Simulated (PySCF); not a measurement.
Structure elucidation problem

An unknown has the formula C₄H₉N₃Si. Its calculated NMR data are:

¹H NMR (500 MHz, computed): δ 4.49 (s, 3H), 4.20 (s, 3H), 2.55 (s, 3H).

¹³C{¹H} NMR (computed): δ 157.6 (C), 137.7 (C), 41.2 (CH3), 13.6 (CH3).

Level of theory: geometry from GFN2-xTB, σ from GIAO-PBE0/pcSseg-1, in PySCF 2.14 (equivalent nuclei averaged, a single conformation, non-relativistic, isolated molecule).

δ = σ(ref) − σ, references computed at the same level: ¹H and ¹³C vs TMS.

Task: Which of these isomers gave the spectra?
A. Cc1nn(C)nc1[SiH3]
B. C=C(C)[Si](N)(N)C#N
C. CCn1cc([SiH3])nn1

Result: A. 

1. Rings plus π bonds: 3 (1 ring in the answer).
2. 4 carbon signals for 4 carbons: no two carbons are equivalent.
3. Carbon types of the structure: 2 × C, 2 × CH3, leaving 3 H on heteroatoms.
4. δC 157.6, 137.7: substituted aromatic carbon next to a ring nitrogen.
5. δC 41.2: methyl carbon bonded to N; pulled downfield by the heteroatom.
6. δC 13.6: methyl carbon on an aromatic ring; aliphatic region, no heteroatom directly attached.
7. δH 4.20: hydrogen on a methyl carbon bonded to N; its carbon carries N, which withdraws density.
8. δH 2.55: hydrogen on a methyl carbon on an aromatic ring; benzylic-type position, deshielded by the ring.

The others: C=C(C)[Si](N)(N)C#N has carbons computed at 151.6, 137.8, 126.4, 24.2, with a different DEPT pattern; CCn1cc([SiH3])nn1 would give 4 signals for carbon-bound and other non-exchanging H, not 3.

Shifts are as computed. Against solution values, carbons near 30 ppm lie about +3 ppm off and those near 130 ppm about +5 ppm. Of 1211 compounds with measured shifts, 218 miss one by over three times the rms of a fit or turn the order of signals round; such compounds aren't used in these exercises. Multiplicities follow the n + 1 count of equivalent neighbours, as no J values were calculated; m marks all less simple cases, F and P coupling included.

Time and hardware: 3 timed runs behind this (PBE0/pcSseg-1 NMR shielding; inputs of 17 atoms) needed 26 to 52 s of wall time each, on one thread of Arm Neoverse V1 or Arm Neoverse V2 (where recorded). Some hosts were shared with other jobs.
